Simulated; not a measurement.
Harmonic frequencies (cm⁻¹) at PBE0-D4/def2-TZVP from the program: 63, 279, 296, 703, 763, 873, 950, 1122, 1169, 1245, 1357, 1454, 3070, 3144, 3168.

Each molecule was computed in one conformer, which needn't be the lowest.

(1) Which molecule is it?
A. `ClCC=[Se]`
B. `C=C(Cl)[SeH]`
C. `FC1O[SiH2][Se]1`
D. `[BH]1[NH][SbH][AlH]1`

## Answers

(1) A.

Wall-clock times of runs on species here: PBE0-D4/def2-TZVP vibrational analysis (4 runs), 1.8 to 2.5 min each. They ran on 2 to 4 threads of Arm Neoverse V1 or Arm Neoverse V2 (where recorded). Some shared hosts; development build.
